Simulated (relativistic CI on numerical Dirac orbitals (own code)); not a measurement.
# Og¹⁶⁺: sensitivity of the levels to the model

Base calculation: Dirac-Coulomb-Breit CI, orbitals from a KLI potential per configuration, model QED, unscaled Slater integrals.

Configuration list (outside the closed core [Xe] 4f14 5d10): 5f¹⁴6s²6p⁶6d², 5f¹⁴6s²6p⁶6d7s, 5f¹⁴6s²6p⁶6d6f, 5f¹⁴6s²6p⁶7s², 5f¹⁴6s²6p⁵6d³, 5f¹⁴6s²6p⁶5g², 5f¹⁴6s²6p⁶6f², 5f¹⁴6s²6p⁶6d5g, 5f¹⁴6s²6p⁶6d7p, 5f¹⁴6s²6p⁶5g7s, 5f¹⁴6s²6p⁶7s7p, 5f¹⁴6s²6p⁶6f7s, 5f¹⁴6s²6p⁶6d6g, 5f¹⁴6s²6p⁵6d²6f, 5f¹⁴6s²6p⁶5g7p, 5f¹⁴6s²6p⁶7p², 5f¹⁴6s²6p⁶5g6f, 5f¹⁴6s²6p⁶6f7p, 5f¹⁴6s²6p⁶6d7d, 5f¹⁴6s6p⁶6d³, 5f¹⁴6s²6p⁶6d8s, 5f¹³6s²6p⁶6d²5g, 5f¹⁴6s²6p⁶6g², 5f¹⁴6s²6p⁵6d²7s, 5f¹⁴6s²6p⁶6g7s, 5f¹³6s²6p⁶6d³, 5f¹⁴6s²6p⁵6d²6g, 5f¹⁴6s²6p⁶6d8p, 5f¹⁴6s²6p⁶6d7f. Double excitations out of closed p, d and f shells are left out; levels of such configurations are missing from the list, as are those of other unlisted configurations, and high levels can miss mixing partners. These lack a partner that the ground configuration has and come out too high: 5f¹⁴6s²6p⁵6d²6f, 5f¹³6s²6p⁶6d²5g, 5f¹⁴6s²6p⁵6d²7s, 5f¹⁴6s²6p⁵6d²6g.

Variants: (1) P86 correlation estimate; (2) configuration mixing switched off; (3) only the first 3 configurations. Shifts of the energy above 5f¹⁴6s²6p⁶6d² ³F2, in cm⁻¹, for the lowest level and the first level of each name with at least 55 % of one term (blank where a level changes its place among those of its configuration and J or its character, or is not in the variant):

| Level | Base | Δ(1) | Δ(2) | Δ(3) |
| --- | --- | --- | --- | --- |
| 5f¹⁴6s²6p⁶6d² ³F2 | 0 | 0 | 0 | 0 |
| 5f¹⁴6s²6p⁶6d² ³P0 | 28259 | +7 | +1124 | +1303 |
| 5f¹⁴6s²6p⁶6d² ³F3 | 71921 | -1 | -183 | -4 |
| 5f¹⁴6s²6p⁶6d² ¹G4 | 89220 | +2 | +1131 | +1310 |
| 5f¹⁴6s²6p⁶6d² ³P1 | 89648 | +3 | +394 | +572 |
| 5f¹⁴6s²6p⁶6d² ³F4 | 154568 | +1 | +575 | +754 |
| 5f¹⁴6s²6p⁶6d² ¹S0 | 196911 | +7 | -63 | +115 |
| 5f¹⁴6s²6p⁶6d7s ³D1 | 337761 | +4887 | -7688 | -7508 |
| 5f¹⁴6s²6p⁶6d7s ³D2 | 342963 | +4878 | -7113 | -6412 |
| 5f¹⁴6s²6p⁶6d7s ³D3 | 414141 | +4887 | -7353 | -7174 |
| 5f¹⁴6s²6p⁶6d7s ¹D2 | 425958 | +4868 | -6768 | -5742 |
| 5f¹⁴6s²6p⁶6d7p ³F°2 | 499211 | +7037 | -1257 |  |
| 5f¹⁴6s²6p⁵6d³ ⁵D°0 | 547171 | +2055 | -8335 |  |
| 5f¹⁴6s²6p⁶6d5g ³G3 | 659199 | -2519 | -7673 |  |

At this charge energies of transitions that change n are usually good to better than 1 %, and those within a shell (Δn = 0) to a few per cent. Terms inside the open d or f shell come out 10 to 20 % too wide with unscaled integrals.

Ionisation energy from the two ground configurations alone: base 293.773 eV; P86 correlation estimate 295.289 eV.

LS names give the leading component of a level, which can be under half, so a name can repeat, a term be missing and a line seem to break the LS rules.

Time and hardware: 4 timed runs behind this needed 0.29 to 4.5 s of wall time each, on one thread of Intel Xeon 6975P-C (Granite Rapids). The hosts were shared with other jobs, which can slow a run.
